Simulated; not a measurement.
Ta68+, 5 electrons, occupied as [He] 2s2 2p1.

Calculated with a radial shooting solver on a logarithmic mesh with Libxc functionals: scalar-relativistic Kohn-Sham, LDA (Slater exchange, Perdew-Zunger correlation), spin-unpolarised, spherical densities, finite nucleus; Fermi nuclear charge, rms radius 5.3507 fm.

Energy parts (eV):
total: -210599.09
kinetic: 244309.50
electron-nucleus: -460161.96
Hartree: 7126.35
exchange-correlation: -1872.98

Orbitals (lengths in bohr, moments of r in powers of bohr; <r^-3> diverges for s and p1/2; r(90%) holds 90 % of the orbital's charge):
orbital,occ.,eigenvalue (eV),r(90%),<r^-3>,<1/r>
1s,2,-75159.97,0.0339,-,85.53
2s,2,-18344.55,0.117,-,20.84
2p,1,-17082.82,0.109,20760,18.93
3s,0,-7821.715,0.257,-,8.794
3p,0,-7448.745,0.254,6262,8.237
3d,0,-7198.915,0.225,905.6,7.888

The highest occupied level is 2p at -17082.8 eV. The electron density at the nucleus is 1.363e+06 e/bohr^3 (large components only). Summed over all electrons, <r^2> = 0.02002 bohr^2, which gives a Langevin (diamagnetic) susceptibility term of -0.0159 x 10^-6 cm^3/mol.

Cost: the run behind this needed 0.06 s of wall time on one thread (processor not recorded).
